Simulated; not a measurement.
The gradient vanishes at this geometry of C2H9FSi2 (point group C1).

```xyz
14

C      0.2011     1.5468    -0.3516
C      0.0454     0.0130    -0.4632
Si     1.4468    -0.9014     0.4287
Si    -1.6523    -0.5815     0.0566
F     -1.8517    -0.3565     1.6531
H      0.1243     1.8792     0.6941
H      1.1780     1.8834    -0.7313
H     -0.5763     2.0772    -0.9230
H      0.1258    -0.2962    -1.5247
H      1.2798    -2.3831     0.3008
H      1.4691    -0.5363     1.8784
H      2.7612    -0.5126    -0.1758
H     -2.7255     0.2082    -0.6246
H     -1.8258    -2.0402    -0.2179
```
Charge 0, spin multiplicity 1.

Q: Is this stationary point a minimum or a saddle point for PBE/def2-TZVP, restricted as run? Give the evidence from the Hessian.

A: Minimum. Harmonic wavenumbers (cm⁻¹): 44, 112, 129, 176, 194, 222 (the lowest ones).
